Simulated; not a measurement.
Compare A (`CC1=CCC(C(C)C)CC1`) with its isomer B (`C1CC[C@H]2CCCC[C@@H]2C1`).

Computed with an electronic-structure code on PBE0-D4/def2-TZVP structures; ΔE is electronic, products minus reactants. CCSD(T)/CBS is the MP2 limit (def2-TZVPP, def2-QZVPP) plus CCSD(T) − MP2 in def2-TZVPP, frozen cores. DFT in def2-TZVPP. B3LYP here is the variant with VWN-RPA as its local correlation; programs differ in this. One conformer a species, not always the lowest.

Task: Which isomer does CCSD(T)/CBS put lower? Give the gap. (Estimate.)

Result: Computed: B, by 78.2 kJ/mol.

Task: Give E(B) − E(A) in kJ/mol with B3LYP-D4, B2PLYP, LDA (SPW92), B3LYP, CCSD(T)/def2-TZVPP, BLYP-D4, PBE0-D4. (An estimate is asked.)

Result: the program gave: B3LYP-D4 -63.9, B2PLYP -67.5, LDA (SPW92) -97.6, B3LYP -57.7, CCSD(T)/def2-TZVPP -78.4, BLYP-D4 -51.5, PBE0-D4 -87.0. None reverses the order clearly.

Largest T1 diagnostic: 0.009.

At CCSD(T), def2-SVP lies −6.6 kJ/mol from the extrapolated value and def2-TZVPP −0.2 kJ/mol. From BLYP to BHLYP (50 % exact exchange), in def2-TZVPP and without D4, E(B) − E(A) moves by −29.9 kJ/mol.

Wall times of runs on species here (28 atoms): CCSD(T)/def2-SVP single point (2 runs), 4.3 to 11 s each; CCSD(T)/def2-TZVPP single point (2 runs), 2.2 to 2.8 min each. They ran on one NVIDIA H100 GPU, with 4 threads of AMD EPYC 7R13. The hosts and some GPUs were shared, and the program was a development build.
